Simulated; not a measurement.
A set of 12 reactions (isomerisation), with CCSD(T)/CBS values in kJ/mol:

```json
{"reaction": "`[SiH3]B1CO1` → `[SiH3]C1BO1`", "ΔE": "-1.6"}
{"reaction": "`N#COCF` → `N=C(F)C=O`", "ΔE": "-49.8"}
{"reaction": "`CCBCN` → `CNB(C)C`", "ΔE": "-196.0"}
{"reaction": "`F[SiH2][CH2][GeH3]` → `C[SiH](F)[GeH3]`", "ΔE": "-15.8"}
{"reaction": "`SB1CO1` → `OBC=S`", "ΔE": "-3.1"}
{"reaction": "`CC1(O)C=N1` → `CC(O)C#N`", "ΔE": "-143.5"}
{"reaction": "`[CH3][Ge][NH2]` → `[CH2]1[NH][GeH2]1`", "ΔE": "177.8"}
{"reaction": "`C#COC` → `C#CCO`", "ΔE": "-64.7"}
{"reaction": "`SC1C[SiH2]1` → `C1CS[SiH2]1`", "ΔE": "-153.6"}
{"reaction": "`C=NC(=N)F` → `FC1=NCN1`", "ΔE": "48.6"}
{"reaction": "`COC(C)OC` → `CC(O)CCO`", "ΔE": "-71.3"}
{"reaction": "`CCC(C)=O` → `OCC1CC1`", "ΔE": "104.9"}
```

Calculated with an electronic-structure code (gas phase, PBE0-D4/def2-TZVP geometries, no zero-point term in ΔE). CCSD(T)/CBS adds triple-zeta CCSD(T) − MP2 to the extrapolated MP2 energy (def2 sets, frozen cores). Small cases extrapolate CCSD(T) itself. DFT in def2-TZVPP. B3LYP here is the variant with VWN-RPA as its local correlation; programs differ in this. For Ge outer-core shells are correlated without core-valence functions, which leaves a few kJ/mol of doubt a bond. Scalar relativity is left out up to krypton. One conformer a species, not always the lowest.

Problem. Give the mean, mean absolute and largest difference (level minus CCSD(T)/CBS, kJ/mol) for: r2SCAN-D4, PBE0-D4, B3LYP-D4, ωB97X-V, PBE, PBE0, B3LYP, MP2/def2-TZVPP, SCS-MP2/def2-TZVPP, MP2/def2-QZVPP, SCS-MP2/def2-QZVPP, HF/CBS(def2), MP2/CBS(def2), CCSD/CBS(def2). (Estimate.)

Solution. The calculation gave: 
```json
{"level": "r2SCAN-D4", "mean": "3.3", "mean absolute": "8.7", "largest": "25.0"}
{"level": "PBE0-D4", "mean": "1.6", "mean absolute": "9.4", "largest": "24.6"}
{"level": "B3LYP-D4", "mean": "5.1", "mean absolute": "8.3", "largest": "17.9"}
{"level": "ωB97X-V", "mean": "3.0", "mean absolute": "7.1", "largest": "21.7"}
{"level": "PBE", "mean": "3.8", "mean absolute": "10.7", "largest": "25.4"}
{"level": "PBE0", "mean": "1.8", "mean absolute": "9.6", "largest": "24.6"}
{"level": "B3LYP", "mean": "5.5", "mean absolute": "8.7", "largest": "16.7"}
{"level": "MP2/def2-TZVPP", "mean": "-1.7", "mean absolute": "6.0", "largest": "-11.4"}
{"level": "SCS-MP2/def2-TZVPP", "mean": "0.1", "mean absolute": "4.8", "largest": "-13.0"}
{"level": "MP2/def2-QZVPP", "mean": "-1.9", "mean absolute": "5.6", "largest": "-12.3"}
{"level": "SCS-MP2/def2-QZVPP", "mean": "-0.2", "mean absolute": "3.6", "largest": "9.7"}
{"level": "HF/CBS(def2)", "mean": "5.4", "mean absolute": "14.3", "largest": "-28.4"}
{"level": "MP2/CBS(def2)", "mean": "-2.2", "mean absolute": "5.4", "largest": "-12.7"}
{"level": "CCSD/CBS(def2)", "mean": "0.3", "mean absolute": "1.5", "largest": "5.2"}
```

The largest T1 diagnostic in the set is 0.016, for `[SiH3]B1CO1` (customary mark 0.02).

CCSD(T)/CBS is a level of theory with its own doubt, and the functionals carry their triple-zeta basis error, so these figures describe this set and don't rank the functionals.

Wall times of runs on species here (7 to 16 atoms): PBE0-D4/def2-TZVPP single point (24 runs), 1.2 to 11 s each on 2 to 4 threads, plus one NVIDIA H100 GPU for 2 of the runs; r2SCAN-D4/def2-TZVPP single point (24 runs), 2.1 to 8.5 s each on 2 to 4 threads, plus one NVIDIA H100 GPU for 2 of the runs; wB97X-V/def2-TZVPP single point (24 runs), 3.2 to 13 s each on 2 to 4 threads, plus one NVIDIA H100 GPU for 2 of the runs; MP2/def2-QZVPP single point (20 runs), 6.5 to 45 s each on 2 to 4 threads, plus one NVIDIA H100 GPU for 2 of the runs; PBE0-D4/def2-TZVP relaxation (24 runs), 11 to 81 s each on 2 to 4 threads, plus one NVIDIA H100 GPU for 2 of the runs; PBE0-D4/def2-TZVP vibrational analysis (19 runs), 42 s to 5.2 min each on 2 to 4 threads, plus one NVIDIA H100 GPU for one of the runs. They ran on various AMD EPYC, Arm Neoverse and Intel Xeon processors (where recorded). Some hosts and some GPUs were shared, and the program was a development build.
